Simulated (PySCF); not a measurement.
Compound: cis-Sn(NCMe)2Cl4, C4H6Cl4N2Sn.
Geometry (PBE0-D3(BJ)/def2-SVP, Å), atoms numbered from 1 in this order:
```xyz
17
C4H6Cl4N2Sn angstrom
Sn    -1.4901    0.0413   -1.4832
N     -1.2618    0.0256    0.9542
C     -1.4357    0.0076    2.0929
C     -1.6605   -0.0143    3.5224
H     -2.7404   -0.0707    3.7219
H     -1.2576    0.9004    3.9798
H     -1.1663   -0.8895    3.9672
Cl    -1.1762    0.0594   -3.8210
N      0.9479    0.0454   -1.2797
C      2.0874    0.0058   -1.4440
C      3.5183   -0.0427   -1.6550
H      3.7284   -0.0697   -2.7339
H      3.9366   -0.9443   -1.1856
H      3.9930    0.8477   -1.2190
Cl    -3.8240    0.0164   -1.1396
Cl    -1.1297    2.3488   -1.0950
Cl    -1.0977   -2.2677   -1.1222
```

The closed-shell ground state was solved at several levels (PySCF, density fitting, gas phase). Atoms past krypton carry effective core potentials; spin–orbit coupling is left out.

```tsv
level	basis functions	HOMO (eV)	LUMO (eV)	gap (eV)	dipole (D)
PBE0/pcSseg-1 (def2-TZVP on Sn)	278	-7.90	-2.16	5.74	11.53
KT2/pcSseg-1 (def2-TZVP on Sn)	278	-6.58	-3.10	3.48	11.21
```

Task: Estimate the row for PBE0/def2-SVPD, a basis of 308 functions; the other rows only guide the guess.

Result: HOMO -7.96 eV, LUMO -2.34 eV, gap 5.62 eV, dipole 11.48 D.

Task: Over all these levels, which gives the widest orbital gap and which the narrowest?

Result: PBE0/pcSseg-1 (def2-TZVP on Sn) (global hybrid, 25 % exact exchange) has the widest, 5.74 eV, and KT2/pcSseg-1 (def2-TZVP on Sn) (GGA) the narrowest, 3.48 eV. The two share the basis. From the narrowest to the widest the HOMO moves by -1.32 eV and the LUMO by +0.94 eV.

Task: How far do the dipole and the HOMO energy spread over the levels?

Result: The dipole runs from 11.21 to 11.53 D (mean 11.41 D) and the HOMO from -7.96 to -6.58 eV.

Wall-clock times with 17 atoms in the input: KT2/pcSseg-1 Sn:def2-TZVP NMR shielding, 2.8 min; PBE0/pcSseg-1 Sn:def2-TZVP NMR shielding, 3.3 min; TDDFT PBE0/def2-SVPD, 5.2 min. They ran on one thread of Arm Neoverse N1. The times give a sense of scale, and aren't a controlled comparison. The hosts were shared with other jobs, which can slow a run.
